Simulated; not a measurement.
Results of a calculation; reference values are marked as such.
Species: the tin ion Sn4+. Configuration: [Kr] 4d10.

Level of theory: Dirac Kohn-Sham, HCTH/407, spin-unpolarised, spherical densities, finite nucleus; Fermi nuclear charge, rms radius 4.6519 fm (a radial shooting solver on a logarithmic mesh with Libxc functionals).

Energy parts (Ry):
| part | energy |
|---|---|
| total | -12358.70585 |
| kinetic | 13011.03310 |
| electron-nucleus | -29852.35861 |
| Hartree | 4819.16916 |
| exchange-correlation | -336.54950 |

Orbitals (lengths in bohr, moments of r in powers of bohr; <r^-3> diverges for s and p1/2; r(90%) holds 90 % of the orbital's charge):
orbital,occ.,eigenvalue (Ry),<r^4>,<r^-3>,<1/r>,r(90%),small-component weight
1s1/2,2,-2133.524,3.412e-06,-,53.05,0.0522,3.37e-02
2s1/2,2,-325.1286,0.0005914,-,12.31,0.194,7.14e-03
2p1/2,2,-304.0911,0.0003808,-,12.29,0.173,7.16e-03
2p3/2,4,-287.1383,0.0004475,4302,11.45,0.181,6.84e-03
3s1/2,2,-65.38394,0.02638,-,4.355,0.499,2.07e-03
3p1/2,2,-56.81252,0.02555,-,4.265,0.496,2.01e-03
3p3/2,4,-53.70860,0.02900,803.0,4.058,0.512,1.92e-03
3d3/2,4,-38.53236,0.02468,126.4,3.906,0.492,1.81e-03
3d5/2,6,-37.88957,0.02568,118.0,3.853,0.497,1.78e-03
4s1/2,2,-13.02790,0.8456,-,1.708,1.18,5.57e-04
4p1/2,2,-10.16654,1.104,-,1.594,1.27,4.98e-04
4p3/2,4,-9.60645,1.259,144.9,1.528,1.31,4.72e-04
4d3/2,4,-5.08624,2.954,16.21,1.258,1.62,3.36e-04
4d5/2,6,-5.00579,3.091,14.99,1.242,1.64,3.30e-04
5s1/2,0,-3.40489,30.72,-,0.6391,2.91,1.08e-04
5p1/2,0,-2.72327,49.12,-,0.5630,3.27,8.69e-05
5p3/2,0,-2.64753,54.05,19.80,0.5469,3.34,8.34e-05

The highest occupied level is 4d5/2 at -68.107 eV. The density falls to 0.001 e/bohr^3 at r = 2.76 bohr. Summed over all electrons, <r^2> = 22.40 bohr^2, which gives a Langevin (diamagnetic) susceptibility term of -17.7 x 10^-6 cm^3/mol.

Run on one thread of a shared host, so times are rough (Arm Neoverse N1): 0.19 s of CPU time, 0.19 s wall, 19 iterations on 2189 mesh points.
